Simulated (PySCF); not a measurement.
NMR parameters of Cu(py)Br

Cu(py)Br, C5H5BrCuN, point group C2v.

Bonds: Cu1-N2 1.915 Å, Cu1-Br13 2.219 Å, N2-C3 1.342 Å, N2-C7 1.342 Å, C3-C4 1.389 Å, C4-C5 1.393 Å, C5-C6 1.393 Å, C6-C7 1.389 Å. C3 carries H8; C4 carries H9; C5 carries H10; C6 carries H11; C7 carries H12.

GIAO calculations in PySCF 2.14.0 with density-fitted response routines on the PBE0-D3(BJ)/def2-SVP structure: isolated species, non-relativistic, equivalent atoms averaged; basis pcSseg-1 (pcSseg-2 on Cu).

Q: Give the isotropic shieldings (ppm) with B3LYP, PBE, PBE0.

A: 
```
             atoms                          environment  B3LYP    PBE   PBE0
              Br13                 bromine bonded to Cu   3064   2942   3092
               Cu1                   Cu bonded to Br, N    836    418    915
                N2           nitrogen bonded to 2 C, Cu  -25.3  -10.0  -17.6
             C3/C7             carbon bonded to C, N, H   22.9   28.9   28.4
                C5              carbon bonded to 2 C, H   34.3   40.6   39.6
             C4/C6              carbon bonded to 2 C, H   47.4   49.9   53.1
            H8/H12  hydrogen on a carbon bonded to C, N  22.77  22.68  22.54
               H10   hydrogen on a carbon bonded to 2 C  23.56  23.56  23.28
            H9/H11   hydrogen on a carbon bonded to 2 C  23.98  23.88  23.71
HOMO–LUMO gap (eV)                                    –   3.38   1.86   3.82
```

Q: And the chemical shifts, against references computed in the same way?

A: 
| atoms | nucleus, reference | B3LYP | PBE | PBE0 |
| --- | --- | --- | --- | --- |
| Br13 | 79Br, HBr | -519 | -390 | -507 |
| N2 | 15N, NH3 | 288.8 | 275.1 | 283.3 |
| C3/C7 | 13C, TMS | 156.3 | 151.2 | 156.0 |
| C5 | 13C, TMS | 144.9 | 139.5 | 144.9 |
| C4/C6 | 13C, TMS | 131.8 | 130.1 | 131.3 |
| H8/H12 | 1H, TMS | 8.62 | 8.51 | 8.72 |
| H10 | 1H, TMS | 7.82 | 7.63 | 7.98 |
| H9/H11 | 1H, TMS | 7.41 | 7.31 | 7.56 |

Q: Which part of the shielding of Br13 depends on the functional?

A: Diamagnetic: B3LYP 3123, PBE 3122, PBE0 3123 ppm; paramagnetic: B3LYP -59, PBE -180, PBE0 -31 ppm. The diamagnetic part, set mainly by inner electrons, hardly moves; the paramagnetic part goes with low-lying magnetically allowed excitations and carries the spread.

Q: What couplings does PBE/pcJ-1 (pcSseg-1 on Br, pcSseg-1 on Cu) (spin–dipole term only in couplings to heteroatoms) give?

A: 1J(C3,H8) = 179.0, 1J(C4,H9) = 161.6, 1J(C5,H10) = 159.1, 1J(C3,C4) = 54.1, 1J(C4,C5) = 52.2, 1J(N2,C3) = -3.3, 2J(N2,H8) = -8.0, 2J(C4,H8) = 7.2, 2J(C3,H9) = 5.0, 2J(C3,C7) = -3.2, 3J(C3,C6) = 10.8, 3J(C3,H12) = 10.0, 3J(H9,H10) = 8.0, 3J(C4,H11) = 6.9 Hz (averaged over equivalent pairs; isotopes 13C, 1H, 15N).

Relativistic effects, spin–orbit coupling among them, are left out; they matter for Br and for the light atoms bonded to it. Experimental scales use liquid or dissolved standards, which lie at an offset from isolated NH3 (liquid NH3: subtract about 20 ppm). Unscaled 15N shifts of sp2 nitrogen come out 20 to 40 ppm too high even then.

Time and hardware: 4 timed runs behind this (inputs of 13 atoms) took 2.1 to 3.5 min of wall time each, on one thread of Intel Xeon at 2.5 GHz. For example: B3LYP/pcSseg-1 Cu:pcSseg-2 NMR shielding, 2.1 min; PBE0/pcSseg-1 Cu:pcSseg-2 NMR shielding, 3.2 min; PBE/pcSseg-1 Cu:pcSseg-2 NMR shielding, 3.3 min. This isn't a like-for-like benchmark. The hosts were shared with other jobs.
